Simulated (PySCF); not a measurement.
Ga(Cl)2(SH) (Cl₂GaHS), SMILES [Cl][Ga]([Cl])[SH]. Atoms are numbered in the order given.

```xyz
5

Ga    -0.0129     0.0054     0.0000
Cl    -1.3939     1.6451     0.0000
Cl     2.0922     0.4381     0.0000
S     -0.7484    -2.0629     0.0000
H      0.5057    -2.5752     0.0000
```

The structure is a stationary point at B3LYP-D3(BJ)/def2-SVP. The structure was generated by enumeration; whether it is a known compound was not checked. The values are those of a single conformer.

Level of theory: PBE/def2-TZVP run with PySCF.

ESP charges are fitted to the potential on shells at 1.4 to 2.0 van der Waals radii. Atomic charges (e):

```csv
atom,meta-Löwdin,ESP fit,IAO
Ga1,0.56,0.38,0.64
Cl2,-0.24,-0.15,-0.26
Cl3,-0.25,-0.18,-0.27
S4,-0.21,-0.21,-0.24
H5,0.13,0.16,0.13
```
